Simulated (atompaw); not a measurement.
**Cutoff test, No (Z = 102), PAW (atompaw)**

* Element: nobelium
* Generator: atompaw 4.2.0.5
* Type: PAW
* Functional: PBE
* Relativity: scalar-relativistic
* Frozen core: [Xe] 4f14 5d10 6s2
* Valence charge: 22
* Reference configuration: 5f14 6p6 6d0 7s0 7p0 (charge +2)
* Partial waves: 7s (bound, empty): rc 3.00 bohr; 7s channel at 0.75 Ry: rc 3.00 bohr; 6p (bound): rc 1.70 bohr; 7p (bound, empty): rc 3.00 bohr; 6d (bound, empty): rc 3.00 bohr; 6d channel at -0.25 Ry: rc 3.00 bohr; 5f (bound): rc 1.15 bohr; 5f channel at -1.05 Ry: rc 1.15 bohr
* Local potential: troulliermartins scheme with l = 4 at -0.5 Ry, radius 2.40 bohr
* Core correction: smooth core density matched at 2.45 bohr
* Augmentation charge: sinc compensation charge, radius 2.85 bohr; PAW radius 3.00 bohr; waves and projectors: custom rrkj gramschmidtortho

The pseudo-atom Hamiltonian at the reference potential is diagonalised in spherical Bessel functions j_l(qr) that vanish at 20 bohr, with q² up to the cutoff. All-electron valence levels (Ry): 7s -1.1876, 6p -2.9954, 7p -0.7431, 6d -0.9481, 5f -1.5382.

Problem. How do the lowest levels (Ry) of each channel move with the cutoff, and are there ghosts?

Solution.

```csv
cutoff (Ry),s #1,s #2,p #1,p #2,p #3,d #1,f #1,Σ f·Δε (mRy)
8,-4.7613,-1.1875,-2.4286,-0.7430,-0.3351,-0.9414,-0.2924,20842.8
18,-6.6633,-1.1876,-2.9846,-0.7431,-0.3352,-0.9481,-0.2983,17423.9
35,-6.6923,-1.1876,-2.9953,-0.7431,-0.3352,-0.9481,-0.3341,16859.5
55,-6.6939,-1.1876,-2.9954,-0.7431,-0.3352,-0.9481,-0.9377,8407.2
80,-6.6939,-1.1876,-2.9954,-0.7431,-0.3352,-0.9481,-1.4856,737.2
120,-6.6939,-1.1876,-2.9954,-0.7431,-0.3352,-0.9481,-1.5358,34.9
200,-6.6939,-1.1876,-2.9954,-0.7431,-0.3352,-0.9481,-1.5380,3.5
350,-6.6939,-1.1876,-2.9954,-0.7431,-0.3352,-0.9481,-1.5382,0.0
400,-6.6939,-1.1876,-2.9954,-0.7431,-0.3352,-0.9481,-1.5382,0.0
```

Result: ghost state, extra bound levels that the all-electron valence spectrum of the same l lacks: s at -91.1 eV (a true bound ghost makes a file unfit for plane-wave use); 10 mRy is reached at 160 Ry and 1 mRy at 260 Ry.

Time and hardware: the atompaw run behind this took 12 s of wall time on one thread (processor not recorded).
